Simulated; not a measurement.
Values are calculated unless marked as measured or tabulated.
The astatine ion At3+, 82 electrons, occupied as [Hg] 6p2 (the NIST ground configuration).

Code: a radial shooting solver on a logarithmic mesh with Libxc functionals. Model: scalar-relativistic Kohn-Sham, PBEsol, spin-polarised, spherical densities, point nucleus; open shells are filled with parallel spins first (spin-orbit coupling, left out, can overturn this in heavy ions).

Energy parts (hartree):
total: -22859.9331
kinetic: 26132.8934
electron-nucleus: -57213.8743
Hartree: 8625.3604
exchange-correlation: -404.3126

Orbitals (lengths in bohr, moments of r in powers of bohr):
1s up: occ. 1; eigenvalue (hartree) -3525.851; <r> 0.01528
1s down: occ. 1; eigenvalue (hartree) -3525.849; <r> 0.01528
2s up: occ. 1; eigenvalue (hartree) -640.1233; <r> 0.06429
2s down: occ. 1; eigenvalue (hartree) -640.1225; <r> 0.06429
2p up: occ. 3; eigenvalue (hartree) -544.4647; <r> 0.05884
2p down: occ. 3; eigenvalue (hartree) -544.4634; <r> 0.05884
3s up: occ. 1; eigenvalue (hartree) -157.0215; <r> 0.1659
3s down: occ. 1; eigenvalue (hartree) -157.0203; <r> 0.1659
3p up: occ. 3; eigenvalue (hartree) -129.8946; <r> 0.1685
3p down: occ. 3; eigenvalue (hartree) -129.8933; <r> 0.1685
3d up: occ. 5; eigenvalue (hartree) -103.5325; <r> 0.1528
3d down: occ. 5; eigenvalue (hartree) -103.5313; <r> 0.1528
4s up: occ. 1; eigenvalue (hartree) -37.82337; <r> 0.3633
4s down: occ. 1; eigenvalue (hartree) -37.82155; <r> 0.3633
4p up: occ. 3; eigenvalue (hartree) -28.94219; <r> 0.3885
4p down: occ. 3; eigenvalue (hartree) -28.94023; <r> 0.3885
4d up: occ. 5; eigenvalue (hartree) -19.06986; <r> 0.4065
4d down: occ. 5; eigenvalue (hartree) -19.06767; <r> 0.4065
4f up: occ. 7; eigenvalue (hartree) -8.26679; <r> 0.4177
4f down: occ. 7; eigenvalue (hartree) -8.26436; <r> 0.4177
5s up: occ. 1; eigenvalue (hartree) -7.96832; <r> 0.7880
5s down: occ. 1; eigenvalue (hartree) -7.96324; <r> 0.7880
5p up: occ. 3; eigenvalue (hartree) -5.40352; <r> 0.8945
5p down: occ. 3; eigenvalue (hartree) -5.39815; <r> 0.8938
5d up: occ. 5; eigenvalue (hartree) -2.56237; <r> 1.117
5d down: occ. 5; eigenvalue (hartree) -2.54958; <r> 1.110
6s up: occ. 1; eigenvalue (hartree) -1.76695; <r> 1.851
6s down: occ. 1; eigenvalue (hartree) -1.70764; <r> 1.836
6p up: occ. 2; eigenvalue (hartree) -1.21874; <r> 2.246
6p down: occ. 0; eigenvalue (hartree) -1.14887; <r> 2.250

The highest occupied level is 6p up at -33.164 eV. The density falls to 0.001 e/bohr^3 at r = 3.74 bohr. For comparison, the ionisation energy in NIST's Atomic Spectra Database is 39.650 eV (semi-empirical). In exact Kohn-Sham theory the highest level is minus the ionisation energy, but local and semilocal functionals leave it too shallow, through self-interaction and a potential that decays too fast; potentials with the right tail come closer.

Time and hardware: the calculation behind this needed 0.45 s of wall time on one thread (processor not recorded).
